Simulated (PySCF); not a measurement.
**Relatives of `CN(C)C(C)(C)C` (C6H15N): proton affinities (298 K, kJ/mol) at the best site tried**

Energies: ωB97X-D3(BJ)/def2-TZVP (PySCF, density fitting, integration grid level 2) on PBE0-D3(BJ)/def2-SVP structures. Enthalpies at 298.15 K use unscaled PBE0-D3(BJ)/def2-SVP harmonic frequencies.

Starting point: `CN(C)C(C)(C)C` (C6H15N), 990 (`C[NH+](C)C(C)(C)C`).

| molecule | value | change | site or products |
| --- | --- | --- | --- |
| tert-butanol, `CC(C)(C)O` (C4H10O) | 823 | -166 | `CC(C)(C)[OH2+]` |
| `CC(C)(C)N` (C4H11N) | 946 | -43 | `CC(C)(C)[NH3+]` |
| N,N-dimethylisopropylamine, `CC(C)N(C)C` (C5H13N) | 980 | -9 | `CC(C)[NH+](C)C` |

Gas phase, one low conformer a species, no spin-orbit coupling; the best conformer of a species may have been missed, which can turn small differences round.

Question: How does the value change on going from the starting point to 2-methyl-2-propanethiol, `CC(C)(C)S` (C4H10S)?

Answer: It falls by 159 to 831 (`CC(C)(C)[SH2+]`).

Differences come from unrounded values, so a last digit can differ from that of the printed terms.

Time and hardware: 5 timed runs behind this (inputs of 15 to 22 atoms) needed 9.2 to 50 min of wall time each (median 13 min), on one thread of various AMD EPYC, Arm Neoverse and Intel Xeon processors. The hosts were shared with other jobs, which can slow a run.
